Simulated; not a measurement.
Re, 75 electrons, occupied as [Xe] 4f14 5d5 6s2.

Calculated with a radial shooting solver on a logarithmic mesh with Libxc functionals: scalar-relativistic Kohn-Sham, r2SCAN, spin-unpolarised, spherical densities, finite nucleus; meta-GGA in the generalised Kohn-Sham scheme; Fermi nuclear charge, rms radius 5.3698 fm.

Energy parts (Ry):
| part | energy |
|---|---|
| total | -33382.4780 |
| kinetic | 36878.5710 |
| electron-nucleus | -82625.6819 |
| Hartree | 13026.4049 |
| exchange-correlation | -661.7719 |

Orbitals (lengths in bohr, moments of r in powers of bohr; r(max) is where P^2 peaks):
[
 {"orbital": "1s", "occ.": "2", "eigenvalue (Ry)": "-5272.137", "r(max)": "0.01124", "<r>": "0.01804"},
 {"orbital": "2s", "occ.": "2", "eigenvalue (Ry)": "-916.0512", "r(max)": "0.06450", "<r>": "0.07620"},
 {"orbital": "2p", "occ.": "6", "eigenvalue (Ry)": "-799.3020", "r(max)": "0.05303", "<r>": "0.06835"},
 {"orbital": "3s", "occ.": "2", "eigenvalue (Ry)": "-212.8369", "r(max)": "0.1818", "<r>": "0.1972"},
 {"orbital": "3p", "occ.": "6", "eigenvalue (Ry)": "-178.2486", "r(max)": "0.1802", "<r>": "0.1977"},
 {"orbital": "3d", "occ.": "10", "eigenvalue (Ry)": "-138.9500", "r(max)": "0.1470", "<r>": "0.1793"},
 {"orbital": "4s", "occ.": "2", "eigenvalue (Ry)": "-44.85356", "r(max)": "0.4127", "<r>": "0.4406"},
 {"orbital": "4p", "occ.": "6", "eigenvalue (Ry)": "-33.45872", "r(max)": "0.4329", "<r>": "0.4683"},
 {"orbital": "4d", "occ.": "10", "eigenvalue (Ry)": "-19.08291", "r(max)": "0.4434", "<r>": "0.5000"},
 {"orbital": "5s", "occ.": "2", "eigenvalue (Ry)": "-6.41218", "r(max)": "0.9386", "<r>": "1.039"},
 {"orbital": "5p", "occ.": "6", "eigenvalue (Ry)": "-3.55835", "r(max)": "1.060", "<r>": "1.209"},
 {"orbital": "4f", "occ.": "14", "eigenvalue (Ry)": "-3.15588", "r(max)": "0.4180", "<r>": "0.5801"},
 {"orbital": "6s", "occ.": "2", "eigenvalue (Ry)": "-0.45088", "r(max)": "2.577", "<r>": "3.067"},
 {"orbital": "5d", "occ.": "5", "eigenvalue (Ry)": "-0.40026", "r(max)": "1.410", "<r>": "1.922"}
]

The highest occupied level is 5d at -5.446 eV. The electron density at the nucleus is 1.648e+06 e/bohr^3 (large components only). The density falls to 0.001 e/bohr^3 at r = 4.70 bohr. Summed over all electrons, <r^2> = 67.82 bohr^2, which gives a Langevin (diamagnetic) susceptibility term of -53.7 x 10^-6 cm^3/mol.

The run behind this took 0.19 s (wall time) on one thread (processor not recorded).
